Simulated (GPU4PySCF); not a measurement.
Al2(mu-OH)2(OMe)4 (C4H14Al2O6), SMILES C[O][Al]([OH])[O]C.C[O][Al]([OH])[O]C (of the two monomers; the molecule is their bridged dimer), neutral, multiplicity 1. Atoms are numbered in the order given.

```xyz
26

Al     1.6586    -0.1999    -0.3647
Al    -1.1099     0.0536    -0.3046
O      0.3811     1.1262    -0.2567
H      0.4372     1.9720    -0.7018
O      2.4858    -0.5186     1.0781
C      3.8500    -0.4425     1.4062
H      4.4861    -0.3836     0.5146
H      4.0473     0.4395     2.0270
H      4.1448    -1.3296     1.9774
O      2.5493    -0.0672    -1.8023
C      2.0989     0.0919    -3.1242
H      2.5989     0.9480    -3.5915
H      2.3332    -0.7995    -3.7168
H      1.0138     0.2575    -3.1846
O      0.1677    -1.2724    -0.4115
H      0.1115    -2.1180     0.0339
O     -2.0019    -0.0786     1.1323
C     -1.5523    -0.2285     2.4555
H     -1.7970     0.6626     3.0445
H     -2.0442    -1.0880     2.9249
H     -0.4657    -0.3826     2.5184
O     -1.9353     0.3705    -1.7490
C     -3.3002     0.3040    -2.0761
H     -3.5958     1.2050    -2.6247
H     -3.4989    -0.5624    -2.7179
H     -3.9348     0.2236    -1.1851
```

Geometry: ωB97X-D3(BJ)/def2-TZVP. The isomer is the one that the SMILES or the coordinates give; other isomers of the formula were not compared. One conformer was computed; it need not be the lowest.

Two levels are set side by side: PBE-D3(BJ)/def2-TZVP (GPU4PySCF) and ωB97X-D3(BJ)/def2-TZVP (GPU4PySCF). Each level has its own optimised geometry; the coordinates shown are those of the second. Frequencies come from the Hessian of GPU4PySCF at each geometry. Differences are taken from unrounded values.

| quantity | ωB97X-D3(BJ) |
|---|---|
| mean bond length (Å) | 1.393 |
| bond Al1–Al2 (Å) | 2.781 |
| bond Al1–O3 (Å) | 1.844 |
| bond Al1–O5 (Å) | 1.693 |
| bond Al1–O10 (Å) | 1.696 |
| bond Al1–O15 (Å) | 1.837 |
| bond Al2–O3 (Å) | 1.837 |
| bond Al2–O15 (Å) | 1.844 |
| bond Al2–O17 (Å) | 1.696 |
| bond Al2–O22 (Å) | 1.693 |
| bond O5–C6 (Å) | 1.405 |
| bond O10–C11 (Å) | 1.406 |
| bond O17–C18 (Å) | 1.406 |
| bond O22–C23 (Å) | 1.405 |
| bond O3–H4 (Å) | 0.957 |
| bond C6–H7 (Å) | 1.097 |
| bond C6–H8 (Å) | 1.096 |
| highest harmonic wavenumber (cm⁻¹) | 3950 |
| mean harmonic wavenumber (cm⁻¹) | 1223 |
| zero-point energy (kcal/mol) | 125.88 |

What does PBE-D3(BJ) give, and how far is it from ωB97X-D3(BJ)? (An estimate is asked for; the answer gives what the named calculation found.)


```csv
quantity,PBE-D3(BJ),PBE-D3(BJ) minus ωB97X-D3(BJ)
mean bond length (Å),1.404,0.011
bond Al1–Al2 (Å),2.816,0.036
bond Al1–O3 (Å),1.861,0.017
bond Al1–O5 (Å),1.705,0.012
bond Al1–O10 (Å),1.707,0.011
bond Al1–O15 (Å),1.853,0.016
bond Al2–O3 (Å),1.853,0.016
bond Al2–O15 (Å),1.861,0.017
bond Al2–O17 (Å),1.707,0.011
bond Al2–O22 (Å),1.705,0.012
bond O5–C6 (Å),1.412,0.007
bond O10–C11 (Å),1.412,0.006
bond O17–C18 (Å),1.412,0.006
bond O22–C23 (Å),1.412,0.007
bond O3–H4 (Å),0.967,0.010
bond C6–H7 (Å),1.104,0.007
bond C6–H8 (Å),1.104,0.008
highest harmonic wavenumber (cm⁻¹),3793,-157
mean harmonic wavenumber (cm⁻¹),1175,-48
zero-point energy (kcal/mol),120.95,-4.94
```

GGA bonds tend to be longer and softer than those of functionals with exact exchange. Differences between two approximate levels are no errors against the true value.
